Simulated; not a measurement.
Reactions of C5H9B (`CBC#CCC`).

Computed with an electronic-structure code on PBE0-D4/def2-TZVP structures; ΔE is electronic, products minus reactants. CCSD(T)/CBS adds triple-zeta CCSD(T) − MP2 to the extrapolated MP2 energy (def2 sets, frozen cores). This one scheme is used for every species. Each species was taken in one conformer, which may not be the lowest. Close contacts that the SMILES don't draw, and that count in the energies: S···B 2.15 Å in `CBCS`.

Order these by ΔE at CCSD(T)/CBS, lowest first. (Best estimate.)
A. `CBC#CCC` + `NCS` → `CBSCN` + `C#CCC`
B. `CBC#CCC` + `CCCOC` → `CBOC` + `CCC#CCCC`
C. `CBC#CCC` + `CCN(C)C` → `CBN(C)C` + `CCC#CCC`
D. `CBC#CCC` + `CCC` → `CCC#CCCC` + `BC`
E. `CBC#CCC` + CH₃SH → `CBCS` + `C#CCC`
F. `CBC#CCC` + `NCF` → `CBNCF` + `C#CCC`

B (-138.7 kJ/mol), C (-120.6 kJ/mol), F (-74.7 kJ/mol), A (-56.1 kJ/mol), E (+35.1 kJ/mol), D (+84.3 kJ/mol).

Largest T1 diagnostic: 0.013, for `CBSCN`.

Wall-clock times of runs on species here: PBE0-D4/def2-TZVP vibrational analysis (12 runs), 7.5 s to 3.7 min each. They ran on 2 to 4 threads of various AMD EPYC, Arm Neoverse and Intel Xeon processors (where recorded), plus one NVIDIA H100 GPU for 3 of the runs. Some shared hosts and GPUs; development build.
